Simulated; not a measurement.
Mo V, 38 electrons, occupied as [Kr] 4d1.75 5s0.25 (fractional occupations, a model configuration). Method: scalar-relativistic Kohn-Sham, PBE, spin-polarised, spherical densities, point nucleus; open shells are filled with parallel spins first (spin-orbit coupling, left out, can overturn this in heavy ions); computed with a radial shooting solver on a logarithmic mesh with Libxc functionals.

Normalised radial functions P(r) = r R(r), r in bohr:

| r | 4s up | 5s down |
|---|---|---|
| 0.001365 | 0.0463 | 0.0209 |
| 0.001576 | 0.0526 | 0.0237 |
| 0.001806 | 0.0593 | 0.0267 |
| 0.002086 | 0.0671 | 0.0303 |
| 0.00239 | 0.0754 | 0.0340 |
| 0.00276 | 0.0850 | 0.0383 |
| 0.003162 | 0.0950 | 0.0429 |
| 0.003651 | 0.1066 | 0.0481 |
| 0.004183 | 0.1184 | 0.0534 |
| 0.004793 | 0.1311 | 0.0591 |
| 0.005535 | 0.1452 | 0.0655 |
| 0.006342 | 0.1592 | 0.0718 |
| 0.007324 | 0.1742 | 0.0786 |
| 0.008391 | 0.1883 | 0.0850 |
| 0.00969 | 0.2026 | 0.0914 |
| 0.0111 | 0.2148 | 0.0969 |
| 0.01282 | 0.2254 | 0.1017 |
| 0.01469 | 0.2322 | 0.1047 |
| 0.01683 | 0.2345 | 0.1057 |
| 0.01944 | 0.2307 | 0.1040 |
| 0.02227 | 0.2194 | 0.0989 |
| 0.02572 | 0.1977 | 0.0891 |
| 0.02946 | 0.1665 | 0.0750 |
| 0.03403 | 0.1209 | 0.0543 |
| 0.03898 | 0.0654 | 0.0293 |
| 0.04502 | -0.0056 | -0.0028 |
| 0.05158 | -0.0822 | -0.0374 |
| 0.05909 | -0.1639 | -0.0743 |
| 0.06825 | -0.2493 | -0.1127 |
| 0.07819 | -0.3201 | -0.1445 |
| 0.0903 | -0.3732 | -0.1681 |
| 0.1035 | -0.3910 | -0.1757 |
| 0.1195 | -0.3644 | -0.1630 |
| 0.1369 | -0.2891 | -0.1282 |
| 0.1581 | -0.1559 | -0.0670 |
| 0.1811 | 0.0120 | 0.0095 |
| 0.2075 | 0.2021 | 0.0955 |
| 0.2396 | 0.3968 | 0.1823 |
| 0.2745 | 0.5389 | 0.2435 |
| 0.3171 | 0.6068 | 0.2685 |
| 0.3633 | 0.5664 | 0.2420 |
| 0.4195 | 0.4026 | 0.1570 |
| 0.4806 | 0.1463 | 0.0311 |
| 0.5551 | -0.1944 | -0.1287 |
| 0.636 | -0.5299 | -0.2744 |
| 0.7286 | -0.8235 | -0.3819 |
| 0.8415 | -1.0378 | -0.4218 |
| 0.964 | -1.1188 | -0.3701 |
| 1.113 | -1.0721 | -0.2189 |
| 1.276 | -0.9270 | -0.0048 |
| 1.473 | -0.7132 | 0.2564 |
| 1.688 | -0.5015 | 0.4888 |
| 1.949 | -0.3073 | 0.6724 |
| 2.233 | -0.1717 | 0.7558 |
| 2.558 | -0.0844 | 0.7402 |
| 2.955 | -0.0340 | 0.6314 |
| 3.385 | -0.0122 | 0.4787 |
| 3.909 | -0.0034 | 0.3114 |
| 4.479 | -0.0008 | 0.1809 |
| 5.173 | -0.0001 | 0.0868 |
| 5.926 | 0.0000 | 0.0367 |
| 6.844 | 0.0000 | 0.0121 |
| 7.841 | 0.0000 | 0.0034 |

4s up: eigenvalue -113.16 eV, 3 radial nodes at r = 0.0445, 0.179, 0.513 bohr, <r> = 1.09 bohr, 90 % of the charge inside 1.57 bohr. 5s down (empty): eigenvalue -36.134 eV, 4 radial nodes at r = 0.0445, 0.178, 0.495, 1.28 bohr, <r> = 2.50 bohr, 90 % of the charge inside 3.54 bohr.

The calculation behind this took 0.28 s of wall time on one thread (processor not recorded).
